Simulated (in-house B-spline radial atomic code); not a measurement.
# Removing one electron from Ds⁵⁰⁺

Closed shell [Kr] 4d10 4f14. Computed with an all-electron radial atomic-structure program (B-spline basis): Koopmans values of Dirac-Hartree-Fock plus a diagonal self-energy, in second order or with its direct term screened (direct RPA, with the hole-particle interaction, or full time-dependent Hartree-Fock), linearised in energy; no-pair Dirac-Coulomb Hamiltonian, finite nucleus. Shifts add to the Koopmans value (the ΔSCF shift is orbital relaxation alone); the final value takes TDHF screening with Breit and QED.

The configuration is carried over from the isoelectronic series.

Command:
```bash
python run_mb.py task.json out
```
Settings (nuclear radius in fm, box in bohr, cutoff in hartree):
```
basis_form          2
Z                   110
core_configuration  [Kr] 4d10 4f14
rms_radius          6.05221
mass_number         282
speed_of_light      137.036
box_radius          2.534
lmax                7
intervals           56
virtual_cutoff      48400.0
```

Run time, properties included: 60 s on 1 thread of Intel(R) Xeon(R) 6975P-C (shared host).

Energies in eV:

```csv
subshell,Koopmans,ΔSCF shift,second order,direct RPA,hole-particle,TDHF,Breit + QED,final
4f7/2,2839.26,-4.153,?,?,?,?,?,?
4f5/2,2874.64,-4.445,-3.271,-1.925,-2.210,-2.253,-1.689,2870.69
```

(1) What does the self-energy do to 4f7/2?

## Answers

(1) It shifts the removal energy by -2.959 eV in second order, -1.719 with direct RPA, -1.988 with the hole-particle term and -2.027 with TDHF screening (quasi-particle weight 0.996); Breit and QED add -1.010 eV. The final value is 2836.22 eV.
